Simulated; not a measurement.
Relaxation of a periodic cell of 19 atoms, AgB$_{9}$N$_{9}$ (surface hBN monolayer, adsorbate Ag), to a largest force component of 0.03 eV/Å in at most 60 steps.

These are results of DFT PBE-D3(BJ), scalar-relativistic, plane waves, PAW, not measurements. Settings: cutoff 420 eV, k mesh 2x2x1, fermi-dirac smearing 0.02 eV, spin collinear.

```xyz
19
Lattice="7.5300 0.0000 0.0000 -3.7650 6.5212 0.0000 0.0000 0.0000 13.0000" Properties=species:S:1:pos:R:3
B 0.000 0.000 1.000
N 1.255 0.725 1.000
B -1.255 2.174 1.000
N 0.000 2.898 1.000
B -2.510 4.347 1.000
N -1.255 5.072 1.000
B 2.510 0.000 1.000
N 3.765 0.725 1.000
B 1.255 2.174 1.000
N 2.510 2.898 1.000
B 0.000 4.347 1.000
N 1.255 5.072 1.000
B 5.020 0.000 1.000
N 6.275 0.725 1.000
B 3.765 2.174 1.000
N 5.020 2.898 1.000
B 2.510 4.347 1.000
N 3.765 5.072 1.000
Ag 2.395 4.670 3.330
```

Task: Where does it end, and by what steps?

Result: The forces met the threshold. Limits of this set-up: coarse k mesh, slab without dipole correction, a typed lattice constant that wasn't relaxed here. After 5 steps the energy has fallen by 0.253 eV; Ag19 moved furthest, 0.58 Å.

| step | energy less start (eV) | largest force component (eV/Å) | accepted |
| --- | --- | --- | --- |
| 0 | 0.0000 | 0.995 | yes |
| 1 | -0.1334 | 0.532 | yes |
| 2 | -0.1997 | 0.555 | yes |
| 3 | -0.2520 | 0.052 | yes |
| 4 | -0.2520 | 0.052 | yes |
| 5 | -0.2527 | 0.004 | yes |

```xyz
19
Lattice="7.5300 0.0000 0.0000 -3.7650 6.5212 0.0000 0.0000 0.0000 13.0000" Properties=species:S:1:pos:R:3
B -0.002 0.010 0.968
N 1.253 0.733 0.969
B -1.257 2.182 0.975
N -0.002 2.907 0.973
B -2.510 4.355 0.969
N -1.257 5.080 0.968
B 2.508 0.008 0.970
N 3.763 0.733 0.969
B 1.252 2.181 0.969
N 2.508 2.905 0.964
B -0.004 4.355 0.968
N 1.251 5.081 0.960
B 5.018 0.010 0.967
N 6.273 0.733 0.971
B 3.764 2.181 0.970
N 5.018 2.907 0.973
B 2.508 4.355 0.977
N 3.765 5.081 0.962
Ag 2.431 4.520 3.888
```

Whether the end is a true minimum wasn't checked by a vibrational analysis.

Run time: 76 s on 2 threads of AMD EPYC 7B13 (Zen 3), on a shared host, peak memory 1.2 GiB.
